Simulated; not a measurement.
The hassium ion Hs48+, 60 electrons, occupied as [Xe] 4f4 6s2 (not the ground configuration).

All-electron calculation, Dirac Kohn-Sham, PBE, spin-unpolarised, spherical densities, point nucleus; open shells fill j = l - 1/2 first. Program: a radial shooting solver on a logarithmic mesh with Libxc functionals.

Energy parts (Ry):
part                        energy
total                  -82673.8574
kinetic                116975.7621
electron-nucleus      -217758.8828
Hartree                 19213.5624
exchange-correlation    -1104.2992

Orbitals (lengths in bohr, moments of r in powers of bohr; <r^-3> diverges for s and p1/2; r(max) is where P^2 peaks):
orbital  occ.  eigenvalue (Ry)  <r^-3>       <r^4>    r(max)
1s1/2       2        -12992.56       -   7.717e-08  0.005743
2s1/2       2        -2729.570       -   9.529e-06   0.03695
2p1/2       2        -2646.111       -   5.146e-06   0.02478
2p3/2       4        -1995.008   64270  0.00001387   0.03613
3s1/2       2        -846.8355       -   0.0003363    0.1058
3p1/2       2        -810.2358       -   0.0002767   0.09693
3p3/2       4        -652.5122   17400   0.0005572    0.1188
3d3/2       4        -600.8699    3132   0.0003367   0.09013
3d5/2       6        -572.7858    2156   0.0004031   0.09554
4s1/2       2        -344.1736       -    0.005600    0.2302
4p1/2       2        -327.4216       -    0.005393    0.2249
4p3/2       4        -278.4883    5633    0.009413    0.2620
4d3/2       4        -254.3581    1013    0.008465    0.2465
4d5/2       6        -245.7474   678.4    0.009657    0.2558
4f5/2       4        -216.0919   190.5    0.006802    0.2054
4f7/2       0        -213.3906   174.6    0.007211    0.2091
5s1/2       2        -176.3009       -     0.05656    0.4320
5p1/2       2        -168.3949       -     0.05850    0.4332
5p3/2       4        -149.8635    2207     0.09093    0.4892
5d3/2       0        -138.3550   395.0     0.09489    0.4885
5d5/2       0        -135.0341   264.9      0.1048    0.5023
6s1/2       2        -107.1074       -      0.3653    0.7199
6p1/2       0        -103.0258       -      0.3876    0.7293
6p3/2       0        -94.15567    1080      0.5522    0.8037

The highest occupied level is 6s1/2 at -1457.3 eV. The configuration is held as typed, so some empty levels lie below it. The density falls to 0.001 e/bohr^3 at r = 1.36 bohr. Summed over all electrons, <r^2> = 4.835 bohr^2, which gives a Langevin (diamagnetic) susceptibility term of -3.83 x 10^-6 cm^3/mol.

The run behind this took 0.15 s (wall time) on one thread (processor not recorded).
